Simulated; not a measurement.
All-electron atom: Md16+ in [Xe] 4f14 5d8 5f7 6s2 (not the ground configuration).

Method: Dirac Kohn-Sham, exchange-only LDA, spin-unpolarised, spherical densities, point nucleus; open shells fill j = l - 1/2 first; computed with a radial shooting solver on a logarithmic mesh with Libxc functionals.

Energy parts (eV):
| part | energy |
|---|---|
| total | -972589.60 |
| kinetic | 1272211.00 |
| electron-nucleus | -2559415.95 |
| Hartree | 329074.17 |
| exchange | -14458.82 |

Orbitals (lengths in bohr, moments of r in powers of bohr; r(max) is where P^2 peaks):
| orbital | occ. | eigenvalue (eV) | <r^4> | <r^2> | r(max) |
|---|---|---|---|---|---|
| 1s1/2 | 2 | -146470.9 | 1.163e-07 | 0.0001979 | 0.006746 |
| 2s1/2 | 2 | -28645.05 | 0.00001499 | 0.002870 | 0.04174 |
| 2p1/2 | 2 | -27700.42 | 8.322e-06 | 0.001934 | 0.02890 |
| 2p3/2 | 4 | -21536.53 | 0.00001882 | 0.003090 | 0.03910 |
| 3s1/2 | 2 | -7680.112 | 0.0005336 | 0.01869 | 0.1186 |
| 3p1/2 | 2 | -7253.624 | 0.0004449 | 0.01663 | 0.1092 |
| 3p3/2 | 4 | -5798.272 | 0.0008033 | 0.02265 | 0.1292 |
| 3d3/2 | 4 | -5153.951 | 0.0004954 | 0.01678 | 0.09852 |
| 3d5/2 | 6 | -4876.933 | 0.0005820 | 0.01835 | 0.1037 |
| 4s1/2 | 2 | -2294.696 | 0.01033 | 0.08498 | 0.2629 |
| 4p1/2 | 2 | -2098.115 | 0.01028 | 0.08379 | 0.2581 |
| 4p3/2 | 4 | -1700.036 | 0.01730 | 0.1093 | 0.2959 |
| 4d3/2 | 4 | -1397.382 | 0.01713 | 0.1059 | 0.2822 |
| 4d5/2 | 6 | -1327.166 | 0.01961 | 0.1136 | 0.2925 |
| 4f5/2 | 6 | -928.1185 | 0.01779 | 0.1017 | 0.2431 |
| 4f7/2 | 8 | -908.4302 | 0.01895 | 0.1052 | 0.2475 |
| 5s1/2 | 2 | -771.8984 | 0.1584 | 0.3381 | 0.5311 |
| 5p1/2 | 2 | -689.6125 | 0.1795 | 0.3575 | 0.5409 |
| 5p3/2 | 4 | -580.9655 | 0.2936 | 0.4583 | 0.6132 |
| 5d3/2 | 4 | -460.3698 | 0.3997 | 0.5269 | 0.6424 |
| 5d5/2 | 4 | -443.3628 | 0.4527 | 0.5614 | 0.6636 |
| 6s1/2 | 2 | -336.3743 | 2.018 | 1.226 | 1.030 |
| 6p1/2 | 0 | -304.5554 | 2.465 | 1.352 | 1.077 |
| 5f5/2 | 6 | -301.8214 | 0.8644 | 0.7539 | 0.7328 |
| 5f7/2 | 1 | -298.2467 | 0.9095 | 0.7742 | 0.7436 |
| 6p3/2 | 0 | -272.8326 | 3.677 | 1.657 | 1.203 |
| 6d3/2 | 0 | -226.5772 | 5.560 | 2.027 | 1.327 |
| 6d5/2 | 0 | -221.4757 | 6.086 | 2.122 | 1.362 |
| 7s1/2 | 0 | -190.3942 | 15.65 | 3.451 | 1.808 |
| 6f5/2 | 0 | -168.3536 | 12.22 | 2.979 | 1.622 |
| 6f7/2 | 0 | -167.1464 | 12.61 | 3.028 | 1.637 |

The highest occupied level is 5f7/2 at -298.25 eV. The configuration is held as typed, so some empty levels lie below it. The density falls to 0.001 e/bohr^3 at r = 2.10 bohr.

The run behind this took 0.24 s (wall time) on one thread (processor not recorded).
